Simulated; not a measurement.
Cost and result for the atomization energy of C$_{2}$H$_{7}$FSi$_{2}$ (`FC=C([SiH3])[SiH3]`) (12 atoms, 11 bonds).

Z-matrix (Å, degrees):
```
Si
C 1 1.860
H 1 1.486 2 110.4
H 1 1.488 2 109.3 3 -120.4
H 1 1.487 2 110.4 3 119.2
C 2 1.326 1 116.5 3 119.9
Si 2 1.866 1 120.4 3 -60.1
F 6 1.338 2 123.5 1 180.0
H 6 1.088 2 126.3 1 -0.0
H 7 1.487 2 108.6 1 56.5
H 7 1.482 2 112.3 1 177.9
H 7 1.487 2 108.8 1 -60.6
```

Charge 0, multiplicity 1. The structure was optimised at the PBE0-D4/def2-TZVP level. Program: an electronic-structure code. All runs use 4 threads of an Arm Neoverse V1 on a shared host. Times are those of one run each, without the atoms' runs, and a repeat can differ threefold. Electronic energies, without spin–orbit coupling; frozen cores. CCSD(T)/CBS adds CCSD(T) − MP2 in def2-TZVPP to the MP2 limit, and its time is that of the two runs behind it. T1 = 0.013.

CCSD(T)/CBS is a level of theory with its own doubt, some kJ/mol a heavy atom from the limit and from the frozen cores, so smaller differences don't rank the functionals.

```
                             level  functions  wall time
              revPBE-D4/def2-TZVPP        275      2.2 s
   PBE-D4/def2-TZVPP (with forces)        275      2.7 s
                PBE0-D4/def2-TZVPP        275      3.6 s
               BHLYP-D4/def2-TZVPP        275      3.8 s
r2SCAN-D4/def2-TZVPP (with forces)        275        6 s
             r2SCANh-D4/def2-TZVPP        275        6 s
                  CCSD(T)/def2-SVP        113        6 s
                 B2PLYP/def2-TZVPP        275      6.5 s
               PBE-QIDH/def2-TZVPP        275      6.5 s
                ωB97X-V/def2-TZVPP        275        9 s
                    MP2/def2-QZVPP        521       28 s
                CCSD(T)/def2-TZVPP        275    3.3 min
                 CCSD(T)/CBS(def2)          –    3.7 min
```

Task: What atomization energy does each give, and how far from CCSD(T)/CBS? (Best estimate.)

Result: The calculation gave: 
```tsv
level	atomization (kJ/mol)	difference from CCSD(T)/CBS	per bond
revPBE-D4/def2-TZVPP	4131.5	-43.7	-4.0
PBE-D4/def2-TZVPP (with forces)	4215.4	40.2	3.7
PBE0-D4/def2-TZVPP	4160.7	-14.5	-1.3
BHLYP-D4/def2-TZVPP	4083.0	-92.2	-8.4
r2SCAN-D4/def2-TZVPP (with forces)	4183.7	8.5	0.8
r2SCANh-D4/def2-TZVPP	4160.7	-14.5	-1.3
CCSD(T)/def2-SVP	3945.7	-229.5	-20.9
B2PLYP/def2-TZVPP	4125.1	-50.1	-4.6
PBE-QIDH/def2-TZVPP	4138.2	-37.0	-3.4
ωB97X-V/def2-TZVPP	4198.1	22.9	2.1
MP2/def2-QZVPP	4171.0	-4.2	-0.4
CCSD(T)/def2-TZVPP	4071.8	-103.4	-9.4
CCSD(T)/CBS(def2)	4175.2	0.0	0.0
```

The D4 term adds +44.3 kJ/mol with B3LYP and +23.3 kJ/mol with PBE0; it sums over pairs of atoms, weighted by their polarisabilities, and B3LYP, whose exchange is more repulsive, gets the larger term. In def2-TZVPP, CCSD(T) changes the Hartree–Fock value by +955.5 kJ/mol (the triples alone add +56.3 kJ/mol) and MP2 changes it by +993.0 kJ/mol; breaking electron pairs costs correlation energy, which Hartree–Fock lacks. From r2SCAN to r2SCAN0 (25 % exact exchange), in def2-TZVPP and without D4, the atomization energy moves by −56.5 kJ/mol: exact exchange takes away binding that semilocal exchange gives to molecules.

B3LYP here is the variant with VWN-RPA as its local correlation; programs differ in this.
